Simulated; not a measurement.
Reactions of `C=C(N)CN`.

Isolated molecules relaxed with PBE0-D4/def2-TZVP; ΔE leaves out vibrations. CCSD(T)/CBS adds triple-zeta CCSD(T) − MP2 to the extrapolated MP2 energy (def2 sets, frozen cores). This one scheme is used for every species, atoms too. DFT in def2-TZVPP. No spin–orbit coupling; open shells (•) take unrestricted orbitals. Spin–orbit coupling would lower the free atoms: a little for C. Elements past krypton have def2 core potentials. For Br, I, Se outer-core shells are correlated without core-valence functions, so the limit isn't a true one: a few kJ/mol of doubt a bond, and 10 to 20 or more in all where bonds break to atoms. Scalar relativity is left out up to krypton. One conformer a species, not always the lowest.

```
                                  reaction  B2PLYP (kcal/mol)  PBE-D4 (kcal/mol)  CCSD(T)/CBS(def2) (kcal/mol)
                   `C=C(N)CN` → `C/N=C/NC`               -0.2               -0.3                           2.5
      `C=C(N)CN` + HI → `C=C(N)I` + CH₃NH₂                8.1                7.7                           7.9
       `C=C(N)CN` + CH₄ → `C=C(C)CN` + NH₃                2.6                4.0                           0.5
`C=C(N)CN` → `C=C(N)N` + `[CH2]` (triplet)               96.4              100.0                          99.5
  `C=C(N)CN` + CH₃OH → `C=C(N)OC` + CH₃NH₂                3.5                3.7                           5.1
       `C=C(N)CN` + H–F → `C=C(N)CF` + NH₃                1.8                2.6                           4.2
                   `C=C(N)CN` → `CCC(=N)N`              -14.1              -13.7                         -13.4
           `C=C(N)CN` → 3 C• + 8 H• + 2 N•             1193.7             1239.2                        1201.8
      `C=C(N)CN` + HBr → `C=C(N)CBr` + NH₃               -4.9               -5.1                          -5.4
  `C=C(N)CN` + H₂Se → `C=C([SeH])CN` + NH₃                1.2                1.0                          -0.8
```

Largest T1 diagnostic: 0.012, for `C/N=C/NC`.

Wall times of runs on species here (2 to 14 atoms): PBE0-D4/def2-TZVPP single point (19 runs), 0.15 to 4.7 s each; PBE-D4/def2-TZVPP single point (19 runs), 0.2 to 3.8 s each; PBE0-D4/def2-TZVP relaxation (19 runs), 0.76 to 57 s each; PBE0-D4/def2-TZVP vibrational analysis (14 runs), 1.2 s to 3.6 min each; CCSD(T)/def2-TZVPP single point (19 runs), 0.25 s to 7.2 min each. They ran on 2 to 4 threads of various AMD EPYC, Arm Neoverse and Intel Xeon processors (where recorded). Some hosts were shared, so the times are rough. The program was a development build.
